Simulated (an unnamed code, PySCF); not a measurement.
Reaction 2 R1 → P1, each structure at its B3LYP-D3(BJ)/def2-TZVP stationary point, reached from a drawn start (curvature not checked).
P1, H6N2 (SMILES N.N) (charge 0, multiplicity 1):
```xyz
8

N     -1.5662     0.0546    -0.1014
H     -2.1636    -0.7510    -0.2476
H     -2.0925     0.8744    -0.3812
H     -0.7723    -0.0314    -0.7290
N      1.5662    -0.0546     0.1014
H      2.1636     0.7510     0.2476
H      2.0925    -0.8744     0.3812
H      0.7723     0.0314     0.7290
```
R1, NH3 (SMILES N) (charge 0, multiplicity 1, Z-matrix in Å and degrees):
```
N
H 1 1.0136
H 1 1.0136 2 107.33
H 1 1.0136 2 107.33 3 -115.10
```

P less R. No zero-point or thermal terms. One arrangement of each flexible species, with no search for the lowest. No counterpoise correction.

The values were computed with the unnamed code with Gaussian orbitals; PySCF for the D3/D4 terms. No computed number here is a measurement.

**Question.** One of these levels gives -2.94 kcal/mol for the reaction energy. Which one is it?
(A) PBE-D3(BJ)/def2-TZVPPD
(B) HF/aug-cc-pVTZ
(C) SVWN5/def2-TZVPPD
(D) PBE/def2-TZVPPD

**Answer.** D, PBE/def2-TZVPPD. The others give -1.30 (HF/aug-cc-pVTZ), -5.35 (SVWN5/def2-TZVPPD), -3.53 (PBE-D3(BJ)/def2-TZVPPD)
